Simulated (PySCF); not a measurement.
A mixed set of molecules. Level of theory: TDDFT PBE0/def2-SVPD, vertical, gas phase, core orbitals frozen in the response (PySCF). Geometries: PBE0-D3(BJ)/def2-SVP; one conformer of each isolated species. Triplets are in the Tamm–Dancoff approximation. Relativistic effects are left out although some hold elements past zinc.

Problem. Rank by computed LUMO energy, lowest first.
A. `C[C@@H](F)OCCC(F)(F)F`
B. `C#[C][Ge]([NH2])([F])[F]`
C. `N#CCP`
D. `N#CC1=C(F)C=CC2=C1C2`

Solution. D (-2.01 eV), B (-0.79 eV), C (-0.36 eV), A (0.55 eV).

| SMILES | LUMO (eV) | S1 (eV) | first f ≥ 0.01 (nm) | T1 (eV) | gap (eV) | α (au) | S1 mainly |
| --- | --- | --- | --- | --- | --- | --- | --- |
| N#Cc1c(F)ccc2c1C2 | -2.01 | 4.67 | 266 | – | 5.58 | 95.5 | H→L (88%) |
| C#[C][Ge]([NH2])([F])[F] | -0.79 | 6.13 | 183 | 4.87 | 7.80 | 55.6 | H-1→L (59%) |
| N#CCP | -0.36 | 6.47 | 192 | 5.25 | 7.67 | 54.6 | H→L (96%) |
| C[C@@H](F)OCCC(F)(F)F | 0.55 | 8.09 | 153 | 7.86 | 9.27 | 69.6 | H→L (95%) |

H and L stand for HOMO and LUMO; a dash means that no computed state gives the value.

- `N#Cc1c(F)ccc2c1C2`: Löwdin shares by element: HOMO carbon 63% or more (atoms not listed hold the other 37%); LUMO carbon 46% or more, nitrogen 12% (atoms not listed hold the other 42%).
- `C#[C][Ge]([NH2])([F])[F]`: Löwdin shares by element: HOMO nitrogen 68%, hydrogen 13% or more, germanium 7%; LUMO carbon 65%, germanium 16%, hydrogen 6% or more.
- `N#CCP`: Löwdin shares by element: HOMO phosphorus 63%, carbon 15%, nitrogen 8%; LUMO phosphorus 41%, carbon 30%, hydrogen 8% or more (atoms not listed hold the other 21%).
- `C[C@@H](F)OCCC(F)(F)F`: Löwdin shares by element: HOMO oxygen 56%, carbon 23% or more (atoms not listed hold the other 21%); LUMO carbon 24% or more, hydrogen 22% or more (atoms not listed hold the other 54%).

Run times: 4 timed runs behind this (TDDFT PBE0/def2-SVPD; inputs of 8 to 18 atoms) needed 11 s to 6 min of wall time each, on one thread of Arm Neoverse V1 or Intel Xeon Platinum 8488C (where recorded). Some hosts were shared, so the times are rough.
